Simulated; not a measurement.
`C[SiH](S)O[SiH3]` → CH₄ + `[SiH3]O[Si]S`  (silylene formation by 1,1-elimination)

Calculated with an electronic-structure code (gas phase, PBE0-D4/def2-TZVP geometries, no zero-point term in ΔE). CCSD(T)/CBS is the MP2 limit (def2-TZVPP, def2-QZVPP) plus CCSD(T) − MP2 in def2-TZVPP, frozen cores. This one scheme is used for every species. Functionals use def2-TZVPP. B3LYP here is the variant with VWN-RPA as its local correlation; programs differ in this. One conformer a species, not always the lowest.

```json
{"level": "B3LYP-D4", "ΔE (kcal/mol)": "32.5"}
{"level": "HF/def2-QZVPP", "ΔE (kcal/mol)": "34.2"}
```

Task: What does CCSD(T)/CBS give? (Best estimate.)

Result: the program gave: +35.9 kcal/mol. The listed levels differ from it by -3.4, -1.7 kcal/mol.

Largest T1 diagnostic among the species: 0.015.

The D4 term adds +3.9 kcal/mol with B3LYP and +2.2 kcal/mol with PBE0; it sums over pairs of atoms, weighted by their polarisabilities, and B3LYP, whose exchange is more repulsive, gets the larger term. From PBE to PBE0 (25 % exact exchange), in def2-TZVPP and without D4, ΔE moves by +4.7 kcal/mol.

CCSD(T)/CBS has its own doubt, a few kJ/mol and more with outer-core shells, so smaller differences from it don't rank the levels.

Wall times of runs on species here: PBE0-D4/def2-TZVP relaxation (3 runs), 0.85 s to 6.5 min each. They ran on 2 to 4 threads of AMD EPYC 7R13 or Arm Neoverse V1 (where recorded). Some shared hosts; development build.
